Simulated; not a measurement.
Results of a calculation; reference values are marked as such.
Ac4+, 85 electrons, occupied as [Hg] 6p5.

Code: a radial shooting solver on a logarithmic mesh with Libxc functionals. Model: Dirac Kohn-Sham, PBE, spin-unpolarised, spherical densities, point nucleus; open shells fill j = l - 1/2 first.

Energy parts (hartree):
part                       energy
total                 -25783.1685
kinetic                31100.6147
electron-nucleus      -66010.9701
Hartree                 9576.7006
exchange-correlation    -449.5138

Orbitals (lengths in bohr, moments of r in powers of bohr; r(90%) holds 90 % of the orbital's charge):
orbital  occ.  eigenvalue (hartree)      <r>   <1/r>  r(90%)
1s1/2       2             -3929.473  0.01432   116.1  0.0264
2s1/2       2             -725.6574  0.05941   29.12  0.0938
2p1/2       2             -698.8460  0.04832   29.01  0.0815
2p3/2       4             -579.3575  0.05815   21.93  0.0945
3s1/2       2             -181.8767   0.1545   10.62   0.228
3p1/2       2             -169.7419   0.1455   10.52   0.220
3p3/2       4             -142.4560   0.1632   8.649   0.244
3d3/2       4             -123.0774   0.1410   8.552   0.219
3d5/2       6             -117.4516   0.1463   8.163   0.226
4s1/2       2             -46.14810   0.3374   4.541   0.484
4p1/2       2             -40.74541   0.3365   4.427   0.488
4p3/2       4             -33.75560   0.3724   3.785   0.538
4d3/2       4             -25.10275   0.3710   3.600   0.550
4d5/2       6             -23.80765   0.3819   3.464   0.566
4f5/2       6             -12.47009   0.3761   3.180   0.586
4f7/2       8             -12.14387   0.3816   3.129   0.595
5s1/2       2             -10.89213   0.7145   1.983    1.01
5p1/2       2              -8.86104   0.7476   1.869    1.07
5p3/2       4              -7.29164   0.8274   1.634    1.18
5d3/2       4              -4.33559   0.9424   1.406    1.38
5d5/2       6              -4.10762   0.9714   1.356    1.42
6s1/2       2              -2.70932    1.571  0.8424    2.22
6p1/2       2              -2.12423    1.740  0.7522    2.48
6p3/2       3              -1.84789    1.928  0.6673    2.74

The highest occupied level is 6p3/2 at -50.284 eV. The density falls to 0.001 e/bohr^3 at r = 3.53 bohr.

Time and hardware: the run behind this took 0.18 s on one thread (processor not recorded).
